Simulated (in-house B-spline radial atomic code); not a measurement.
A run on Pr- that did not converge. Method: scalar-relativistic (X2C) CAM-B3LYP, spin-polarised, spherical fractional occupations, Fermi nucleus of rms radius 4.8919 fm; computed with a B-spline radial code for spherical atoms.

Command:
```bash
python run_scf.py task.json out
```
Settings (nuclear radius in fm, mass in u):
```
Z                59
configuration    [Xe] 4f4 6s2
hamiltonian      x2c
method           camb3lyp
spin_polarised   True
nucleus          fermi
rms_radius       4.8919
atomic_mass      140.90766
speed_of_light   137.035999084
```

First and last ten iterations of the last attempt (damped for 15 steps, keeping 80 % of the old Fock matrix, then DIIS):
```
 iter        energy (Eh)    residual
    1       -9227.046603    4.75e-01
    2       -9224.135511    5.99e-01
    3       -9230.661943    3.72e-01
    4       -9233.945874    2.15e-01
    5       -9235.517654    1.26e-01
    6       -9236.234765    7.77e-02
    7       -9236.556737    4.07e-02
    8       -9233.300551    1.61e-01
    9       -9235.998160    9.63e-02
   10       -9236.460563    5.48e-02
  111       -9233.434323    1.53e-01
  112       -9233.416523    1.54e-01
  113       -9233.461523    1.52e-01
  114       -9233.421377    1.54e-01
  115       -9233.391886    1.55e-01
  116       -9233.396885    1.55e-01
  117       -9232.505110    1.58e-01
  118       -9236.280612    7.48e-02
  119       -9236.238190    7.88e-02
  120       -9233.005804    1.71e-01
 not converged after 120 iterations
```

The smallest residual met was 4.1e-02; the threshold is about 6e-07. No energy from this run should be used.Radii and densities under X2C are those of the two-component orbitals, without the picture-change correction, which makes inner s shells of heavy atoms about 5 % too small.

The calculation behind this lasted 26 s of wall time on one thread (processor not recorded).
